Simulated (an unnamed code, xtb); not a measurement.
# Ranking isomers of C3HFSe

6 gas-phase structures of C3HFSe, found in a search over its isomers (lower ones may exist). Each was relaxed with GFN2-xTB:

A. a triplet given by its coordinates
B. `FC#CC=[Se]`, a singlet
C. `FC1=CC1=[Se]`, a singlet
D. `C#CC(F)=[Se]`, a singlet
E. the triplet with the links of `FC#CC=[Se]`
F. `FC=C=C=[Se]`, a singlet

A (Å):

```xyz
6

C    -2.9656   -0.4170    0.5910
C    -1.8833   -0.7469    1.0398
C    -0.6692   -1.0924    1.5467
F    -0.3960   -2.3597    1.9151
Se    0.7493    0.1193    1.7742
H    -3.8976   -0.1466    0.1948
```

Close contacts (Å): C1–C2 1.22, C2–C3 1.36, C3–F4 1.35, C3–Se5 1.88, C1–H6 1.05.

Q: Make a reasoned guess at their ranking by r2SCAN-D4/def2-SVP single-point energy.

A: Calculated order at r2SCAN-D4/def2-SVP: F (0.000), D (0.306), C (0.584), B (1.030), A (1.819), E (2.156) eV.

Energies above the lowest of each column, in eV; the last columns are at B3LYP/6-31G* geometries and were run for some of them only (a dash: not run or not comparable):

```tsv
structure	GFN2-xTB	HF/STO-3G	r2SCAN-D4/def2-SVP	B3LYP/6-31G*	CCSD(T)/def2-SVP + ΔMP2/def2-TZVPP
F	0.000	0.142	0.000	0.000	0.000
D	0.116	0.000	0.306	0.257	0.008
C	0.743	0.246	0.584	0.581	0.618
B	0.344	0.510	1.030	–	–
A	–	0.061	1.819	–	–
E	–	0.245	2.156	–	–
```

CCSD(T)/def2-SVP + ΔMP2/def2-TZVPP has D and F within 1 kcal/mol of each other at the bottom, and every level picks one of them. Frequencies (B3LYP/6-31G*) were run for C, D, F alone. GFN2-xTB has no spin polarisation and isn't compared across spin states. Open shells are spin-unrestricted, some with notable spin contamination. ΔMP2 is the change of the MP2 energy from the smaller to the larger basis.

Over these structures GFN2-xTB departs from r2SCAN-D4/def2-SVP by 0.259 eV on average once a common shift is removed. The r2SCAN-D4/def2-SVP energy: about 2.7 s on a shared host (unnamed code, xtb 6.7.1 (Pople sets with spherical d functions)).

Hardware used for the timed runs behind this: one thread of Arm Neoverse V1. The machines were shared with other jobs. The unnamed code was a development build.
